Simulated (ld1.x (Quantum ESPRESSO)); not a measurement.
# Plane-wave convergence, TM potential for Fm (Z = 100)

* Element: Fm (Z = 100)
* Generator: ld1.x (Quantum ESPRESSO) 7.5
* Type: norm-conserving Troullier–Martins (Kleinman–Bylander form)
* Functional: PBE
* Relativity: scalar-relativistic
* Frozen core: [Xe] 4f14 5d10
* Valence charge: 22
* Reference configuration: 5f12 6s2 6p6 6d0 7s2 7p0
* Partial waves: 6p (bound): rc 2.65 bohr; 6d (bound, empty): rc 2.65 bohr; 5f (bound): rc 1.40 bohr; 6s (bound): rc 1.40 bohr
* Local potential: the s channel
* Core correction: a·sin(br)/r model core inside 1.10 bohr

Occupied shells without a wave of their own: 7s. They enter only through the test configuration that unscreens the potential, and ld1.x also counts them in the model core charge.

The pseudo-atom Hamiltonian at the reference potential is diagonalised in spherical Bessel functions j_l(qr) that vanish at 20 bohr, with q² up to the cutoff. All-electron valence levels (Ry): 6p -1.8300, 7p -0.0610, 6d -0.0364, 5f -0.3652, 6s -4.4149, 7s -0.2974.

**Question.** How do the lowest levels (Ry) of each channel move with the cutoff, and are there ghosts?

**Answer.**

```
cutoff (Ry)     p #1     p #2    p #3     d #1     f #1    f #2     s #1     s #2  Σ f·Δε (mRy)
          8  -1.7581  -0.0570  0.0590  -0.0259   0.0994  0.2131  -3.4557  -0.2187        8094.1
         21  -1.8296  -0.0625  0.0565  -0.0363   0.0993  0.2129  -4.2740  -0.2859        5893.7
         45  -1.8300  -0.0627  0.0564  -0.0363   0.0993  0.2125  -4.3697  -0.2992        5673.1
         90  -1.8300  -0.0628  0.0564  -0.0363  -0.1743  0.0995  -4.4124  -0.3030        2296.4
        160  -1.8300  -0.0628  0.0564  -0.0363  -0.3650  0.0995  -4.4148  -0.3031           2.6
        300  -1.8300  -0.0628  0.0564  -0.0363  -0.3653  0.0995  -4.4149  -0.3031           0.0
        400  -1.8300  -0.0628  0.0564  -0.0363  -0.3653  0.0995  -4.4149  -0.3031           0.0
```

Result: no extra level below or beside the all-electron valence levels (p, d, f, s tested); 10 mRy is reached at 160 Ry and 1 mRy at 230 Ry.

ld1.x takes every shell without a wave as core, so the model core holds the 7s electrons as well and exchange and correlation see them twice. This cancels in the reference configuration, but the file is broken for other ones, and its errors say nothing about a proper core correction. Its largest configuration-test error is -1022 meV.

Timing: the run behind this needed 3.8 s on one thread (processor not recorded).
